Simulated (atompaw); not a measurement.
# Logarithmic derivatives: Po, PAW (atompaw)

- Element: polonium (Po)
- Generator: atompaw 4.2.0.5
- Type: PAW
- Functional: PBE
- Relativity: scalar-relativistic
- Frozen core: [Xe] 4f14
- Valence charge: 16
- Reference configuration: 5d10 6s2 6p4
- Partial waves: 6s (bound): rc 2.05 bohr; 6s channel at -0.05 Ry: rc 2.05 bohr; 6p (bound): rc 2.55 bohr; 6p channel at 1.7 Ry: rc 2.55 bohr; 5d (bound): rc 2.55 bohr; 5d channel at -1.65 Ry: rc 2.55 bohr
- Local potential: bessel scheme, radius 1.90 bohr
- Core correction: smooth core density matched at 2.05 bohr
- Augmentation charge: besselshape compensation charge, radius 2.30 bohr; PAW radius 2.55 bohr; waves and projectors: custom rrkj vanderbiltortho

The phase is arctan(r·u′/u) with u = r·R(r), unwrapped; energies in Ry, scanned from -4 to 5 Ry. A pole is an energy at which the radial function vanishes at the test radius. The pseudo phase is shifted by a multiple of π to meet the all-electron one at the reference energy, and phase errors are pseudo minus all-electron; the curves can meet again beyond the range given. Levels narrower than the energy grid can be missing from the lists of poles.

```json
{"channel": "s", "radius (bohr)": "2.56", "reference energy (Ry)": "-1.24", "poles, all-electron": "-0.18", "poles, pseudo": "-0.18", "unbroken range about the reference energy with phases within 0.05 rad": "below 3.4", "phase error 1 Ry above the reference energy (rad)": "-0.000"}
{"channel": "p", "radius (bohr)": "2.56", "reference energy (Ry)": "-0.41", "poles, all-electron": "1.64", "poles, pseudo": "1.64", "unbroken range about the reference energy with phases within 0.05 rad": "below 4.5", "phase error 1 Ry above the reference energy (rad)": "-0.000"}
{"channel": "d", "radius (bohr)": "2.56", "reference energy (Ry)": "-2.44", "poles, all-electron": "-2.35, 4.50", "poles, pseudo": "-2.35, 3.46", "unbroken range about the reference energy with phases within 0.05 rad": "below 0.4", "phase error 1 Ry above the reference energy (rad)": "-0.000"}
```

Phases in the p channel:

```json
{"E (Ry)": "-4.00", "all-electron": "1.345", "pseudo": "1.344"}
{"E (Ry)": "-3.76", "all-electron": "1.335", "pseudo": "1.334"}
{"E (Ry)": "-3.52", "all-electron": "1.323", "pseudo": "1.323"}
{"E (Ry)": "-3.28", "all-electron": "1.310", "pseudo": "1.310"}
{"E (Ry)": "-3.04", "all-electron": "1.295", "pseudo": "1.294"}
{"E (Ry)": "-2.80", "all-electron": "1.277", "pseudo": "1.276"}
{"E (Ry)": "-2.56", "all-electron": "1.255", "pseudo": "1.254"}
{"E (Ry)": "-2.32", "all-electron": "1.228", "pseudo": "1.227"}
{"E (Ry)": "-2.08", "all-electron": "1.194", "pseudo": "1.193"}
{"E (Ry)": "-1.84", "all-electron": "1.148", "pseudo": "1.147"}
{"E (Ry)": "-1.60", "all-electron": "1.085", "pseudo": "1.085"}
{"E (Ry)": "-1.36", "all-electron": "0.993", "pseudo": "0.992"}
{"E (Ry)": "-1.12", "all-electron": "0.847", "pseudo": "0.846"}
{"E (Ry)": "-0.88", "all-electron": "0.595", "pseudo": "0.594"}
{"E (Ry)": "-0.64", "all-electron": "0.153", "pseudo": "0.152"}
{"E (Ry)": "-0.40", "all-electron": "-0.431", "pseudo": "-0.431"}
{"E (Ry)": "-0.16", "all-electron": "-0.876", "pseudo": "-0.876"}
{"E (Ry)": "0.08", "all-electron": "-1.131", "pseudo": "-1.131"}
{"E (Ry)": "0.32", "all-electron": "-1.279", "pseudo": "-1.279"}
{"E (Ry)": "0.56", "all-electron": "-1.373", "pseudo": "-1.374"}
{"E (Ry)": "0.80", "all-electron": "-1.439", "pseudo": "-1.439"}
{"E (Ry)": "1.04", "all-electron": "-1.487", "pseudo": "-1.487"}
{"E (Ry)": "1.28", "all-electron": "-1.525", "pseudo": "-1.525"}
{"E (Ry)": "1.52", "all-electron": "-1.556", "pseudo": "-1.556"}
{"E (Ry)": "1.76", "all-electron": "-1.583", "pseudo": "-1.583"}
{"E (Ry)": "2.00", "all-electron": "-1.607", "pseudo": "-1.607"}
{"E (Ry)": "2.24", "all-electron": "-1.629", "pseudo": "-1.629"}
{"E (Ry)": "2.48", "all-electron": "-1.650", "pseudo": "-1.650"}
{"E (Ry)": "2.72", "all-electron": "-1.671", "pseudo": "-1.671"}
{"E (Ry)": "2.96", "all-electron": "-1.692", "pseudo": "-1.693"}
{"E (Ry)": "3.20", "all-electron": "-1.714", "pseudo": "-1.716"}
{"E (Ry)": "3.44", "all-electron": "-1.738", "pseudo": "-1.741"}
{"E (Ry)": "3.68", "all-electron": "-1.764", "pseudo": "-1.771"}
{"E (Ry)": "3.92", "all-electron": "-1.795", "pseudo": "-1.807"}
{"E (Ry)": "4.16", "all-electron": "-1.833", "pseudo": "-1.853"}
{"E (Ry)": "4.40", "all-electron": "-1.880", "pseudo": "-1.916"}
{"E (Ry)": "4.64", "all-electron": "-1.941", "pseudo": "-2.012"}
{"E (Ry)": "4.88", "all-electron": "-2.026", "pseudo": "-2.175"}
```

Time and hardware: the atompaw run behind this needed 12 s of wall time on one thread (processor not recorded).
